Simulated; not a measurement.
Reactions of `[OH][AlH][Zn][F]`.

Calculated with an electronic-structure code (gas phase, PBE0-D4/def2-TZVP geometries, no zero-point term in ΔE). CCSD(T)/CBS is the MP2 limit (def2-TZVPP, def2-QZVPP) plus CCSD(T) − MP2 in def2-TZVPP, frozen cores. This one scheme is used for every species. DFT in def2-TZVPP. Scalar relativity is left out up to krypton. One conformer a species, not always the lowest.

```csv
reaction,CCSD(T)/CBS(def2) (kJ/mol)
`[OH][AlH][Zn][F]` + `BO` → `B[O][AlH][OH]` + `[F][ZnH]`,-96
`[OH][AlH][Zn][F]` + `CC(C)(C)O` → `CC(C)(C)[O][Zn][F]` + `[OH][AlH2]`,22
`[OH][AlH][Zn][F]` + `CF` → `[OH][AlH][CH2]F` + `[F][ZnH]`,67
`[OH][AlH][Zn][F]` + CH₃NH₂ → `C[NH][AlH][OH]` + `[F][ZnH]`,-48
`[OH][AlH][Zn][F]` + CH₄ → `[CH3][Zn][F]` + `[OH][AlH2]`,?
```

(1) Fill in the missing values. (Best estimate.)

Largest T1 diagnostic: 0.018, for `[F][ZnH]`.

Answers

(1) Computed: `[OH][AlH][Zn][F]` + CH₄ → `[CH3][Zn][F]` + `[OH][AlH2]`: +61.4 kJ/mol.

Wall times of runs on species here: PBE0-D4/def2-TZVP vibrational analysis (12 runs), 1.7 s to 4.9 min each. They ran on 2 to 4 threads of various AMD EPYC, Arm Neoverse and Intel Xeon processors (where recorded), plus one NVIDIA H100 GPU for one of the runs. Some shared hosts and GPUs; development build.
